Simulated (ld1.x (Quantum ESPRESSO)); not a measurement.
polonium: TM pseudisation with PBE, fully relativistic reference atom.

ld1.x (Quantum ESPRESSO) 7.5 input, shortened:

```
&input
   title='Po', zed=84., rel=2, dft='PBE', iswitch=3,
   config='[Xe] 4f14 5d10 6s2 6p4', rel_dist='average'
 /
 &inputp
   pseudotype=2, tm=.true., lloc=2,
   nlcc=.true., new_core_ps=.true.
 /
3
6S  1  0   2.00   0.00  1.40  1.40  0.0
6P  2  1   4.00   0.00  1.80  1.80  0.0
5D  3  2  10.00   0.00  1.10  1.10  0.0
 &test
   configts(1)='5d10 6s2 6p4'
 /
```

Open shells are filled in proportion to 2j + 1 (rel_dist='average').

All-electron outer shells of the reference configuration (PBE, scalar-relativistic, ld1.x):

```tsv
shell	level (eV)	outermost node (bohr)	outermost maximum (bohr)
5s	-171.91	0.43	0.76
5p	-106.19	0.47	0.83
5d	-33.23	0.50	0.99
6s	-16.91	0.96	1.79
6p	-5.62	1.11	2.30
```

Question: Estimate the cutoffs (Ry, on a coarse ladder) from which the occupation-weighted sum of valence levels, in a spherical-Bessel basis at the reference potential, stays within 10 and 1 mRy of its value at 400 Ry.

Answer: 110 Ry and 180 Ry.

Question: Does the potential have ghost states?

Answer: Ghost states, extra bound levels that the all-electron valence spectrum of the same l lacks: s at -68.9 eV, p3/2 at -22.7 eV, p1/2 at -7.9 eV. A true bound ghost makes a file unfit for plane-wave use.

7 of 7 tests not solved or not reliable. Not counted: 5d10 6s2 6p4.3 (pseudo-atom not self-consistent, printed error -1851 eV); 5d9 6s2 6p5 (solver errors, printed error -83.0 eV); 5d10 6s1 6p4 (solver errors, printed error -7.9 eV); 4 more.

Cost: the run behind this took 4.4 s on one thread (processor not recorded).
